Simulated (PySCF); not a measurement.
# Where the electron goes

BEt2(OMe), C5H13BO.
Geometry (PBE0-D3(BJ)/def2-SVP, Å), atoms numbered from 1 in this order:
```
atom  x, y, z in Å
B1    -0.1430    0.0880    0.5232
C2     1.1145   -0.6017   -0.1519
C3     1.9042    0.2284   -1.1558
H4     0.7430   -1.5284   -0.6344
H5     1.7849   -0.9735    0.6458
H6     2.7488   -0.3317   -1.5865
H7     1.2729    0.5616   -1.9941
H8     2.3195    1.1357   -0.6894
C9    -0.7774    1.4476    0.0303
C10   -1.6810    1.2058   -1.1854
H11    0.0080    2.1735   -0.2402
H12   -1.3707    1.8958    0.8440
H13   -2.1284    2.1408   -1.5585
H14   -1.1289    0.7538   -2.0256
H15   -2.5096    0.5235   -0.9376
O16   -0.7997   -0.5279    1.5445
C17   -0.4406   -1.7829    2.0547
H18    0.5648   -1.7693    2.5085
H19   -0.4527   -2.5634    1.2750
H20   -1.1660   -2.0614    2.8328
```

Level of theory: PySCF 2.14.0, density-fitted response routines, TDDFT PBE0/def2-SVPD, vertical, gas phase, core orbitals frozen in the response.

Kohn–Sham orbitals with the atoms that hold most of them (Löwdin shares over 4%, at most four atoms; ? is withheld):

```csv
orbital,ε (eV),atoms
HOMO-3,-9.27,"C9 24%, C10 20%, H12 11%, H11 9%"
HOMO-2,-9.09,"O16 19%, C9 16%, B1 12%, C10 12%"
HOMO-1,-8.77,?
HOMO,?,"B1 19%, C2 18%, C9 17%, O16 17%"
LUMO,0.37,?
LUMO+1,0.41,"B1 28%, C10 9%, C17 8%, C2 6%"
LUMO+2,1.08,"C17 18%, C3 10%, H19 8%, H20 8%"
```

(1) Give the leading atoms of the LUMO.

(2) Which atoms hold the HOMO-1, and with what shares?

(3) What is the HOMO energy, and the HOMO–LUMO gap?

Answers

(1) B1 (bonded to 2 C and O) 35%; O16 (bonded to B and C) 15%; C2 (bonded to B, C and 2 H) 11%; C9 (bonded to B, C and 2 H) 7%. By element: boron 35%, carbon 18% or more, oxygen 15%.

(2) O16 (bonded to B and C) 51%; C17 (bonded to O and 3 H) 16%; H18 (bonded to C) 7%; H19 (bonded to C) 7%. By element: oxygen 51%, carbon 16% or more, hydrogen 14% or more.

(3) ε(HOMO) = -7.63 eV; the gap is 8.01 eV (0.2942 hartree).

**Question.** How does S1 compare with the orbital gap of 8.01 eV?

**Answer.** S1 is at 6.33 eV (f = 0.0022), 1.68 eV below the gap, made of HOMO→LUMO (82%), HOMO→LUMO+1 (15%). Without the coupling terms of the response equations the lowest excitation would equal the gap.

**Question.** Give energy, strength and leading configuration of S1, S2 and S4, and follow the Löwdin shares of the leading atoms from the occupied to the empty orbital.

**Answer.** 
- S1 (6.33 eV, f 0.0022), HOMO→LUMO (82%): B1 19% → 35%, C2 18% → 11%, O16 17% → 15%
- S2 (6.96 eV, f 0.0045), HOMO→LUMO+1 (83%): B1 19% → 28%, C2 18% → 6%, C10 at most 17% → 9%
- S4 (7.91 eV, f 0.014), HOMO-2→LUMO (73%): O16 19% → 15%, C9 16% → 7%, B1 12% → 35%

Löwdin shares depend on the basis, the more so with diffuse functions.

One conformer stands for the species.


Run time: the TDDFT PBE0/def2-SVPD run behind this (20 atoms in its input) needed 60 s of wall time on one thread of Arm Neoverse V1, with a peak memory of 1 GiB. The host was shared with other jobs.
